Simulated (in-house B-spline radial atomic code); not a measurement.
Ionisation energies along the 9-electron series, configuration [He] 2s2 2p5, as differences of self-consistent energies. NIST's values go from ground level to ground level; the uncertainty of those that are theory runs from under 0.1 % in few-electron ions to several per cent in heavy many-electron ones. Computed with a radial B-spline atomic code at the basis-set limit: non-relativistic Hartree-Fock, average of the configuration, point nuclei.

This level leaves out relativity, spin-orbit splitting included, which matters for heavy ions.

```json
{"ion": "Os67+", "configuration after": "[He] 2s2 2p4", "ionisation energy (eV)": "16717.4", "IE/(q+1)² (eV)": "3.6154", "-ε less Coulomb ΔSCF (eV)": "2.5457", "tabulated value (eV)": "16900", "computed minus tabulated (eV)": "-183"}
{"ion": "Ir68+", "configuration after": "[He] 2s2 2p4", "ionisation energy (eV)": "17198.1", "IE/(q+1)² (eV)": "3.6123", "-ε less Coulomb ΔSCF (eV)": "2.5456", "tabulated value (eV)": "17390", "computed minus tabulated (eV)": "-192"}
{"ion": "Pt69+", "configuration after": "[He] 2s2 2p4", "ionisation energy (eV)": "?", "IE/(q+1)² (eV)": "?", "-ε less Coulomb ΔSCF (eV)": "?", "tabulated value (eV)": "?", "computed minus tabulated (eV)": "?"}
{"ion": "Au70+", "configuration after": "[He] 2s2 2p4", "ionisation energy (eV)": "18179.7", "IE/(q+1)² (eV)": "3.6064", "-ε less Coulomb ΔSCF (eV)": "2.5456", "tabulated value (eV)": "18400", "computed minus tabulated (eV)": "-220"}
{"ion": "Hg71+", "configuration after": "[He] 2s2 2p4", "ionisation energy (eV)": "?", "IE/(q+1)² (eV)": "?", "-ε less Coulomb ΔSCF (eV)": "?", "tabulated value (eV)": "?", "computed minus tabulated (eV)": "?"}
{"ion": "Tl72+", "configuration after": "[He] 2s2 2p4", "ionisation energy (eV)": "19188.6", "IE/(q+1)² (eV)": "3.6008", "-ε less Coulomb ΔSCF (eV)": "2.5455", "tabulated value (eV)": "19440", "computed minus tabulated (eV)": "-251"}
{"ion": "Pb73+", "configuration after": "[He] 2s2 2p4", "ionisation energy (eV)": "19703.3", "IE/(q+1)² (eV)": "3.5981", "-ε less Coulomb ΔSCF (eV)": "2.5455", "tabulated value (eV)": "19970", "computed minus tabulated (eV)": "-267"}
{"ion": "Bi74+", "configuration after": "[He] 2s2 2p4", "ionisation energy (eV)": "20224.7", "IE/(q+1)² (eV)": "3.5955", "-ε less Coulomb ΔSCF (eV)": "2.5454", "tabulated value (eV)": "20500", "computed minus tabulated (eV)": "-275"}
{"ion": "Po75+", "configuration after": "[He] 2s2 2p4", "ionisation energy (eV)": "?", "IE/(q+1)² (eV)": "?", "-ε less Coulomb ΔSCF (eV)": "?", "tabulated value (eV)": "?", "computed minus tabulated (eV)": "?"}
{"ion": "At76+", "configuration after": "[He] 2s2 2p4", "ionisation energy (eV)": "21288.0", "IE/(q+1)² (eV)": "3.5905", "-ε less Coulomb ΔSCF (eV)": "2.5454", "tabulated value (eV)": "21600", "computed minus tabulated (eV)": "-312"}
```

**Question.** Fill in the row of Pt69+.

**Answer.** ionisation energy (eV): 17685.5; IE/(q+1)² (eV): 3.6093; -ε less Coulomb ΔSCF (eV): 2.5456; tabulated value (eV): 17890; computed minus tabulated (eV): -204.

**Question.** Fill in the row of Hg71+.

**Answer.** ionisation energy (eV): 18680.8; IE/(q+1)² (eV): 3.6035; -ε less Coulomb ΔSCF (eV): 2.5455; tabulated value (eV): 18910; computed minus tabulated (eV): -229.

**Question.** Fill in the row of Po75+.

**Answer.** ionisation energy (eV): 20753.0; IE/(q+1)² (eV): 3.593; -ε less Coulomb ΔSCF (eV): 2.5454; tabulated value (eV): 21050; computed minus tabulated (eV): -297.

Timing: 20 timed runs behind this needed 0.02 to 0.08 s of wall time each (median 0.04 s), on one thread (processor not recorded).
